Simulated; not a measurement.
Values are calculated unless marked as measured or tabulated.
Kinetic energies: the exact non-interacting value of the Kohn-Sham orbitals and orbital-free approximations, as 100 (|E| - |E exact|)/|E exact|, negative where the magnitude is too small. Species: Ce4+ [Xe]; Co4+ [Ar] 3d5; Mc [Rn] 5f14 6d10 7s2 7p3. Level of theory: non-relativistic Kohn-Sham, LDA (Slater exchange, Perdew-Wang correlation), spin-polarised, spherical densities, point nucleus (a radial shooting solver on a logarithmic mesh with Libxc functionals). Every spin shell is full or empty, so the densities are truly spherical. Functionals are evaluated on that one density, not self-consistently.

functional          Ce4+     Co4+       Mc
exact (hartree)  8556.52  1374.54  43567.1
Thomas-Fermi       -5.13    -6.48    -4.10
von Weizsacker    -60.41   -48.46   -68.70
TF + vW           +34.46   +45.05   +27.20
TF + vW/9          -0.73    -0.76    -0.63
LC94               +0.01    -0.01    +0.03
APBEK              +0.05    +0.08    +0.04
revAPBEK           +0.22    +0.35    +0.16
Thakkar            -0.68    -0.41    -0.88
Pearson            -0.93    -1.29    -0.74
LKT               +18.07   +24.79   +13.88
DePristo-Kress     -0.17    -0.09    -0.21
Ernzerhof          -0.47    -0.31    -0.45

Timing: 3 timed runs behind this took 0.13 to 0.32 s of wall time each, on one thread (processor not recorded).
